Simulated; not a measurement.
The numbers below are computed, except where a source is named.
Polarisability of the xenon ion Xe3+, [Kr] 4d10 5s2 5p3, at imaginary frequency. Level of theory: non-relativistic Kohn-Sham, exchange-only LDA, spin-unpolarised, spherical densities, point nucleus; relativity is left out, which matters for an element this heavy (a radial shooting solver on a logarithmic mesh with Libxc functionals). Response by self-consistent Sternheimer equations with the Hartree and adiabatic exchange-only LDA kernel.

| w (hartree) | alpha1(iw) (bohr^3) |
|---|---|
| 0.00266 | 10.21 |
| 0.0143 | 10.21 |
| 0.0360 | 10.19 |
| 0.0697 | 10.11 |
| 0.118 | 9.927 |
| 0.186 | 9.537 |
| 0.280 | 8.815 |
| 0.413 | 7.650 |
| 0.605 | 6.063 |
| 0.892 | 4.306 |
| 1.35 | 2.748 |
| 2.12 | 1.597 |
| 3.59 | 0.8185 |
| 6.94 | 0.3173 |
| 17.5 | 0.07233 |

Static values: alpha1 = 10.21 bohr^3 (1.513 angstrom^3; uncoupled 18.11). C6 = 61.33, triple-dipole C9 = 443.7 atomic units. One-pole (London) frequency 4 C6 / (3 alpha1^2) = 0.784 hartree, against 1.308 for minus the highest occupied eigenvalue. The dipole shielding factor is 0.945, as the force sum rule N/Z = 0.944 demands.

Timing: the run behind this took 0.53 s of wall time on one thread (processor not recorded).
